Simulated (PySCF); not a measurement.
(H2B-mu-SMe)2, C₂H₁₀B₂S₂.
Cartesian coordinates in Å at the PBE0-D3(BJ)/def2-SVP level; atoms count from 1:
```xyz
16
C2H10B2S2 angstrom
B     -0.747    0.268    1.471
H     -1.694    0.155    2.216
H      0.222    0.866    1.888
S     -0.288   -1.520    0.814
C      1.477   -1.430    0.426
B     -1.186   -0.856   -0.796
H     -2.285   -1.362   -0.842
H     -0.487   -0.952   -1.782
S     -1.405    1.003   -0.221
C      0.010    1.877   -0.933
H      1.725   -2.269   -0.237
H      1.734   -0.483   -0.063
H      2.038   -1.525    1.365
H     -0.200    2.057   -1.996
H      0.116    2.838   -0.412
H      0.934    1.298   -0.833
```

Probes without a nucleus sit at each ring's centroid and 1 Å off its mean plane on both sides; NICS is minus the shielding there, NICSzz its component along the normal. Level: GIAO KT2/pcSseg-1 (PySCF, non-relativistic, gas phase) on the PBE0-D3(BJ)/def2-SVP geometry, one conformer.

Ring bond lengths (Å): B1–S4 1.959, S4–B6 1.959, B6–S9 1.959, S9–B1 1.959.

Task: What do the NICS probes read (ppm)?

Result: 
```
       ring                              type  NICS(0)  NICS(1), two faces  NICS(1)zz, two faces  rms pucker (Å)  centre to ring atoms, mean (Å)
B1–S4–B6–S9  4-membered ring with 2 B and 2 S     -1.5          -0.9 / 1.8            4.8 / 11.3            0.07                            1.38
```

Task: What do they say, and how far can they be read as aromaticity?

Result: 
- B1–S4–B6–S9: mean NICS(1)zz 8.1 ppm, deshielded. B1, B6 have four or more neighbours, and the NICS criterion for π rings isn't applied. The two faces differ by 6.5 ppm, so no symmetry operation interchanges them.

Task: At the second NICS(1) probe listed for ring B1–S4–B6–S9, 1 Å off the ring, what do the in-plane components average?

Result: The isotropic value is a third of the trace: (3 × 1.8 − (11.3))/2 = -3.0 ppm.

Task: List the ring angles.

Result: 
- B1–S4–B6–S9: B1 97.6°, S4 81.9°, B6 97.6°, S9 81.9°; sum 359.0° against 360° for a flat convex ring.

Task: How do the values depend on the level or the medium?

Result: 
| level | NICS(0), B1–S4–B6–S9 | mean NICS(1)zz, B1–S4–B6–S9 |
| --- | --- | --- |
| KT2/pcSseg-1, gas | -1.5 | 8.1 |
| PBE0/pcSseg-1, gas | -2.3 | 7.2 |

The geometry is the same throughout.

Wall-clock times with 16 atoms in the input: PBE0/pcSseg-1 NMR shielding, 21 s; KT2/pcSseg-1 NMR shielding, 21 s. They ran on one thread of Arm Neoverse V2. The times give a sense of scale, and aren't a controlled comparison. The hosts were shared, so the times are rough.
